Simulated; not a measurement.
Problem. Method: scalar-relativistic Kohn-Sham, PBE, spin-unpolarised, spherical densities, finite nucleus; Fermi nuclear charge, rms radius of each element as measured or else 0.836 A^(1/3) + 0.57 fm; computed with a radial shooting solver on a logarithmic mesh with Libxc functionals. Response by self-consistent Sternheimer equations with the Hartree and adiabatic LDA kernel, the relativistic mass of each level held fixed and spin-orbit coupling left out. For heavy and open-shell atoms this level of theory can miss by tens of per cent. Rank Cd, Hs+, Dy+, Ac, Be2+, Te (NIST ground configurations) by static dipole polarisability, largest first.

Solution. Ac 193.7, Dy+ 66.59, Cd 47.44, Te 42.15, Hs+ 28.60, Be2+ 0.05526 bohr^3.

Time and hardware: 6 timed runs behind this took 0.16 to 3.6 s of wall time each (median 2.2 s), on one thread (processor not recorded).
